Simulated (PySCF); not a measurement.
Orbital gap (eV) of eight silicon and germanium compounds: PBE beside CAM-B3LYP, computed with PySCF for isolated molecules in the bases named; differences from unrounded values. The eight are the first of their class met in an unordered collection, after screening for sound electronic states; none was chosen by its value. Each molecule has one DFT geometry for both levels.

```tsv
molecule	basis	CAM-B3LYP	PBE	difference
C2H5FO2Si, SMILES C[Si@H](F)C(=O)O	def2-TZVP	9.79	4.56	-5.23
GeH6OSi, SMILES [SiH3][O][GeH3]	def2-TZVPD	10.25	5.68	-4.57
CH4ClFOSi, SMILES CO[SiH](F)Cl	def2-TZVP	12.09	7.17	-4.92
FH7OSi3, SMILES [SiH2]([Si@@H](O)F)[SiH3]	def2-TZVP	9.74	5.52	-4.22
CH8O2Si2, SMILES C[Si](O)(O)[SiH3]	def2-TZVP	10.06	5.68	-4.38
CH8FNOSi2, SMILES O[SiH2]N[SiH2]CF	def2-TZVP	10.17	5.58	-4.59
CH6O2SSi, SMILES C[Si](S)(O)O	def2-TZVP	9.89	5.51	-4.38
FGeH5OSi, SMILES F[SiH2][O][GeH3]	def2-TZVP	11.07	6.29	-4.77
```

PBE lies below CAM-B3LYP in 8 and above it in 0 of the eight; the mean signed difference is -4.63 and the largest -5.23 eV.
